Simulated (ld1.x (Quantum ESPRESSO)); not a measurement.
# Ag (Z = 47): TM pseudisation with PBE, scalar-relativistic reference atom.

Input for ld1.x (Quantum ESPRESSO) 7.5:

```
&input
   title='Ag', zed=47., rel=1, dft='PBE', iswitch=3,
   config='[Kr] 4d9 5s0 5p0',
   nld=3, rlderiv=3.10, eminld=-4.0, emaxld=5.0, deld=0.02
 /
 &inputp
   pseudotype=2, tm=.true., lloc=0,
   nlcc=.true.,
   file_pseudopw='Ag.UPF', file_wfcaegen='ae.wfc', file_wfcncgen='nc.wfc', file_beta='beta', file_chi='chi'
 /
3
5P  2  1   0.00   0.00  2.85  2.85  0.0
4D  3  2   9.00   0.00  1.70  1.70  0.0
5S  1  0   0.00   0.00  1.75  1.75  0.0
 &test
   configts(1)='4d9 5s0 5p0'
 /
```

Command:

```bash
ld1.x < Ag.in > Ag.out
```

Output (shortened: banner, matrices, multipoles, cross overlaps and the repeated all-electron block are left out):

```
Program LD1 v.7.5
     --------------------------- All-electron run ----------------------------

     Ag
     scalar relativistic calculation

     atomic number is 47.00
     dft =PBE   lsd =0 sic =0 latt =0  beta=0.20 tr2=1.0E-14
     Exchange-correlation= PBE
                           (   1   4   3   4   0   0   0)
     mesh =1237 r(mesh) =  99.46963 a.u. xmin = -7.00 dx = 0.01250
     1 Ry =  13.60569312 eV, c = 137.03599908

     n l     nl                  e(Ry)          e(Ha)          e(eV)
     1 0     1S 1( 2.00)     -1863.4286      -931.7143    -25353.2375
     2 0     2S 1( 2.00)      -275.7905      -137.8952     -3752.3209
     2 1     2P 1( 6.00)      -247.5438      -123.7719     -3368.0048
     3 0     3S 1( 2.00)       -51.9257       -25.9628      -706.4848
     3 1     3P 1( 6.00)       -42.6484       -21.3242      -580.2605
     4 0     4S 1( 2.00)        -8.6434        -4.3217      -117.5995
     4 1     4P 1( 6.00)        -5.9517        -2.9758       -80.9767
     3 2     3D 1(10.00)       -28.0213       -14.0106      -381.2490
     4 2     4D 1( 9.00)        -2.1235        -1.0617       -28.8913
     5 0     5S 1( 0.00)        -1.5282        -0.7641       -20.7928
     5 1     5P 1( 0.00)        -1.0545        -0.5272       -14.3470

     final scf error:  3.1E-15 reached in  33 iterations

     Etot =  -10629.880051 Ry,   -5314.940025 Ha, -144626.885902 eV

     Ekin =   11043.555994 Ry,    5521.777997 Ha,  150255.233839 eV
     Encl =  -25621.049044 Ry,  -12810.524522 Ha, -348592.130775 eV
     Eh   =    4244.475352 Ry,    2122.237676 Ha,   57749.029111 eV
     Exc  =    -296.862353 Ry,    -148.431177 Ha,   -4039.018076 eV

     normalization and overlap integrals

     s(1S/1S) =  1.000000  <r> =   0.0311  <r2> =    0.0013  r(max) =   0.0202
     s(2S/2S) =  1.000000  <r> =   0.1349  <r2> =    0.0215  r(max) =   0.1136
     s(2P/2P) =  1.000000  <r> =   0.1177  <r2> =    0.0169  r(max) =   0.0907
     s(3S/3S) =  1.000000  <r> =   0.3685  <r2> =    0.1553  r(max) =   0.3328
     s(3P/3P) =  1.000000  <r> =   0.3676  <r2> =    0.1569  r(max) =   0.3246
     s(4S/4S) =  1.000000  <r> =   0.9098  <r2> =    0.9376  r(max) =   0.8186
     s(4P/4P) =  1.000000  <r> =   0.9951  <r2> =    1.1338  r(max) =   0.8714
     s(3D/3D) =  1.000000  <r> =   0.3458  <r2> =    0.1424  r(max) =   0.2725
     s(4D/4D) =  1.000000  <r> =   1.3093  <r2> =    2.0545  r(max) =   1.0252
     s(5S/5S) =  1.000000  <r> =   2.5317  <r2> =    7.2180  r(max) =   2.2252
     s(5P/5P) =  1.000000  <r> =   3.0705  <r2> =   10.6380  r(max) =   2.6841

     ------------------------ End of All-electron run ------------------------

     --------------------- Generating NC pseudopotential ---------------------

      Generating local pot.: lloc=0, matching radius rcloc =   1.7500

      Computing core charge for nlcc:

       r > 0.80 : true rho core
       r < 0.80 : rho core = a sin(br)/r    a=  17.92  b=   2.66

      Integrated core pseudo-charge :  10.70

      Wfc   5P  rcut= 2.857  Using Troullier-Martins method

      Wfc   4D  rcut= 1.690  Using Troullier-Martins method

     ------------------- End of pseudopotential generation -------------------

     Computing logarithmic derivative in   3.09913
     Computing logarithmic derivative in   3.09913
     Computing the partial wave expansion
       no projector for channel:   0
     R is outside the sphere for l=    1 j= 0.00
     R is outside the sphere for l=    2 j= 0.00

     ---------------------- Testing the pseudopotential ----------------------

     Ag
     scalar relativistic calculation

     atomic number is 47.00   valence charge is 11.00
     dft =PBE   lsd =0 sic =0 latt =0  beta=0.20 tr2=1.0E-14
     mesh =1237 r(mesh) =  99.46963 xmin = -7.00 dx = 0.01250

     n l     nl             e AE (Ry)        e PS (Ry)    De AE-PS (Ry)
     3 2     4D   1( 9.00)       -2.12347       -2.12348        0.00001
     1 0     5S   1( 0.00)       -1.52825       -1.52824       -0.00000
     2 1     5P   1( 0.00)       -1.05448       -1.05448        0.00000

     eps = 2.9E-15  iter =  4

     Etot =  -10629.880051 Ry,   -5314.940025 Ha, -144626.885902 eV
     Etotps =   -91.886533 Ry,     -45.943266 Ha,   -1250.179964 eV

     Ekin =      64.635281 Ry,      32.317641 Ha,     879.407799 eV
     Encl =     -96.344482 Ry,     -48.172241 Ha,   -1310.833450 eV
     Ehrt =      55.690343 Ry,      27.845172 Ha,     757.705719 eV
     Ecxc =     -33.951955 Ry,     -16.975978 Ha,    -461.939886 eV
     (Ecc =     -18.601810 Ry,      -9.300905 Ha,    -253.090517 eV)
     Epseu=     -81.915720 Ry,     -40.957860 Ha,   -1114.520146 eV

     ---------------------- End of pseudopotential test ----------------------
```

Generation and configuration tests took about 1.8 s on one core of a shared server CPU.

Transferability test of the new file with ld1.x, input:

```
&input
   title='Ag', zed=47., rel=1, dft='PBE', iswitch=2,
   config='[Kr] 4d9 5s0 5p0'
 /
 &test
   file_pseudo='Ag.UPF', nconf=8,
   configts(1)='4d9 5s0 5p0',
   configts(2)='4d10 5s1 5p0',
   configts(3)='4d10 5s0 5p0',
   configts(4)='4d8 5s0 5p0',
   configts(5)='4d9 5s1 5p1',
   configts(6)='4d10 5s0 5p1',
   configts(7)='4d7 5s0 5p0',
   configts(8)='4d9 5s2 5p0'
 /
```

```bash
ld1.x < Ag.test.in > Ag.test.out
```

Pseudopotential blocks of its output, shortened (energy terms left out; the distinct warnings before each block abridged to one line each):

```
     ---------------------- Testing the pseudopotential ----------------------

     n l     nl             e AE (Ry)        e PS (Ry)    De AE-PS (Ry)
     3 2     4D   1( 9.00)       -2.12347       -2.12348        0.00001
     1 0     5S   1( 0.00)       -1.52825       -1.52824       -0.00000
     2 1     5P   1( 0.00)       -1.05448       -1.05448        0.00000

     eps = 6.8E-15  iter =  4

     Etot =  -10629.880051 Ry,   -5314.940025 Ha, -144626.885902 eV
     Etotps =   -91.886533 Ry,     -45.943267 Ha,   -1250.179973 eV

     ---------------------- End of pseudopotential test ----------------------

          ---------------------- Testing the pseudopotential ----------------------

     n l     nl             e AE (Ry)        e PS (Ry)    De AE-PS (Ry)
     3 2     4D   1(10.00)       -0.54707       -0.53556       -0.01151  !
     1 0     5S   1( 1.00)       -0.32373       -0.32716        0.00343
     2 1     5P   1( 0.00)       -0.05415       -0.05597        0.00182

     eps = 1.2E-15  iter = 16

     Etot =  -10632.075544 Ry,   -5316.037772 Ha, -144656.757108 eV
     Etotps =   -94.075686 Ry,     -47.037843 Ha,   -1279.964914 eV
     dEtot_ae =      -2.195493 Ry
     dEtot_ps =      -2.189153 Ry,   Delta E=      -0.006340 Ry

     ---------------------- End of pseudopotential test ----------------------

          ---------------------- Testing the pseudopotential ----------------------

     n l     nl             e AE (Ry)        e PS (Ry)    De AE-PS (Ry)
     3 2     4D   1(10.00)       -1.14941       -1.13264       -0.01678  !
     1 0     5S   1( 0.00)       -0.82952       -0.83283        0.00331
     2 1     5P   1( 0.00)       -0.46274       -0.46692        0.00418

     eps = 9.1E-16  iter =  9

     Etot =  -10631.505396 Ry,   -5315.752698 Ha, -144648.999851 eV
     Etotps =   -93.501940 Ry,     -46.750970 Ha,   -1272.158697 eV
     dEtot_ae =      -1.625345 Ry
     dEtot_ps =      -1.615406 Ry,   Delta E=      -0.009939 Ry

     ---------------------- End of pseudopotential test ----------------------

          BEWARE! Errors in PS-KS equations
     ---------------------- Testing the pseudopotential ----------------------

     n l     nl             e AE (Ry)        e PS (Ry)    De AE-PS (Ry)
     3 2     4D   1( 8.00)       -3.21492       -3.25038        0.03546  !
     1 0     5S   1( 0.00)       -2.31048       -2.32072        0.01024  !
     2 1     5P   1( 0.00)       -1.74292       -1.73921       -0.00371

     eps = 2.5E-15  iter =  7

     Etot =  -10627.219911 Ry,   -5313.609956 Ha, -144590.692866 eV
     Etotps =   -89.209738 Ry,     -44.604869 Ha,   -1213.760321 eV
     dEtot_ae =       2.660139 Ry
     dEtot_ps =       2.676795 Ry,   Delta E=      -0.016656 Ry

     ---------------------- End of pseudopotential test ----------------------

          ---------------------- Testing the pseudopotential ----------------------

     n l     nl             e AE (Ry)        e PS (Ry)    De AE-PS (Ry)
     3 2     4D   1( 9.00)       -0.92072       -0.92527        0.00455
     1 0     5S   1( 1.00)       -0.49606       -0.49607        0.00002
     2 1     5P   1( 1.00)       -0.15316       -0.15308       -0.00007

     eps = 9.7E-15  iter = 13

     Etot =  -10631.445495 Ry,   -5315.722747 Ha, -144648.184856 eV
     Etotps =   -93.451667 Ry,     -46.725833 Ha,   -1271.474701 eV
     dEtot_ae =      -1.565444 Ry
     dEtot_ps =      -1.565134 Ry,   Delta E=      -0.000311 Ry

     ---------------------- End of pseudopotential test ----------------------

          ---------------------- Testing the pseudopotential ----------------------

     n l     nl             e AE (Ry)        e PS (Ry)    De AE-PS (Ry)
     3 2     4D   1(10.00)       -0.69327       -0.67743       -0.01584  !
     1 0     5S   1( 0.00)       -0.42303       -0.42458        0.00155
     2 1     5P   1( 1.00)       -0.12424       -0.12533        0.00108

     eps = 5.6E-15  iter = 18

     Etot =  -10631.791410 Ry,   -5315.895705 Ha, -144652.891267 eV
     Etotps =   -93.790466 Ry,     -46.895233 Ha,   -1276.084302 eV
     dEtot_ae =      -1.911359 Ry
     dEtot_ps =      -1.903933 Ry,   Delta E=      -0.007426 Ry

     ---------------------- End of pseudopotential test ----------------------

          ---------------------- Testing the pseudopotential ----------------------

     n l     nl             e AE (Ry)        e PS (Ry)    De AE-PS (Ry)
     3 2     4D   1( 7.00)       -4.40306       -4.48748        0.08443  !
     1 0     5S   1( 0.00)       -3.16250       -3.21748        0.05498  !
     2 1     5P   1( 0.00)       -2.50954       -2.50422       -0.00532  !

     eps = 1.3E-15  iter =  7

     Etot =  -10623.418864 Ry,   -5311.709432 Ha, -144538.976976 eV
     Etotps =   -85.349079 Ry,     -42.674539 Ha,   -1161.233371 eV
     dEtot_ae =       6.461187 Ry
     dEtot_ps =       6.537455 Ry,   Delta E=      -0.076268 Ry

     ---------------------- End of pseudopotential test ----------------------

          ---------------------- Testing the pseudopotential ----------------------

     n l     nl             e AE (Ry)        e PS (Ry)    De AE-PS (Ry)
     3 2     4D   1( 9.00)       -0.78718       -0.79123        0.00405
     1 0     5S   1( 2.00)       -0.40805       -0.40818        0.00013
     2 1     5P   1( 0.00)       -0.09034       -0.09029       -0.00004

     eps = 5.1E-15  iter = 13

     Etot =  -10631.775891 Ry,   -5315.887945 Ha, -144652.680124 eV
     Etotps =   -93.782239 Ry,     -46.891119 Ha,   -1275.972360 eV
     dEtot_ae =      -1.895840 Ry
     dEtot_ps =      -1.895706 Ry,   Delta E=      -0.000135 Ry

     ---------------------- End of pseudopotential test ----------------------
```
